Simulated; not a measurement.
Computed with an electronic-structure code on PBE0-D4/def2-TZVP structures; ΔE is electronic, products minus reactants. CCSD(T)/CBS adds triple-zeta CCSD(T) − MP2 to the extrapolated MP2 energy (def2 sets, frozen cores). This one scheme is used for every species. DFT in def2-TZVPP. For Ga outer-core shells are correlated without core-valence functions, which leaves a few kJ/mol of doubt a bond. Scalar relativity is left out up to krypton. One conformer a species, not always the lowest. Close contacts that the SMILES don't draw, and that count in the energies: Ga···S 2.53 Å in `S[PH][GaH2]`.

Reaction (redistribution): `[OH][GaH2]` + `S[PH][GaH2]` → `[OH][GaH][GaH2]` + `PS`

```json
{"level": "LDA (SPW92)", "ΔE (kJ/mol)": "39.2"}
{"level": "ωB97M-V", "ΔE (kJ/mol)": "20.5"}
{"level": "BLYP", "ΔE (kJ/mol)": "5.7"}
{"level": "HF/def2-SVP", "ΔE (kJ/mol)": "1.3"}
```

Question: What does CCSD(T)/CBS give? (Best estimate.)

Answer: the program gave: +23.6 kJ/mol. The listed levels differ from it by 15.6, -3.1, -17.9, -22.3 kJ/mol.

Largest T1 diagnostic among the species: 0.015.

The D4 term adds +7.3 kJ/mol with B3LYP and +3.6 kJ/mol with PBE0; it sums over pairs of atoms, weighted by their polarisabilities, and B3LYP, whose exchange is more repulsive, gets the larger term. Leaving LDA and LC-ωPBE aside and taking each functional with its dispersion term where it has one, the values, not all of them listed here, spread over 20.8 kJ/mol, from BHLYP-D4 to B97M-V. LDA lies +18.0 kJ/mol from PBE without D4. In def2-TZVPP, CCSD(T) changes the Hartree–Fock value by +29.2 kJ/mol (the triples alone add +7.0 kJ/mol) and MP2 changes it by +36.2 kJ/mol.

B3LYP here is the variant with VWN-RPA as its local correlation; programs differ in this.

CCSD(T)/CBS has its own doubt, a few kJ/mol and more with outer-core shells, so smaller differences from it don't rank the levels.

Wall-clock times of runs on species here (5 to 7 atoms): LC-wPBE/def2-TZVPP single point (4 runs), 1.1 to 1.9 s each; CCSD(T)/def2-SVP single point (4 runs), 0.35 to 4 s each; PBE0-D4/def2-TZVPP single point (4 runs), 1.1 to 2.3 s each; wB97M-V/def2-TZVPP single point (4 runs), 4.4 to 7 s each; PBE0-D4/def2-TZVP relaxation (4 runs), 6 to 22 s each; PBE0-D4/def2-TZVP vibrational analysis (4 runs), 20 to 75 s each. They ran on 2 threads of various AMD EPYC, Arm Neoverse and Intel Xeon processors (where recorded). Some hosts were shared, so the times are rough. The program was a development build.
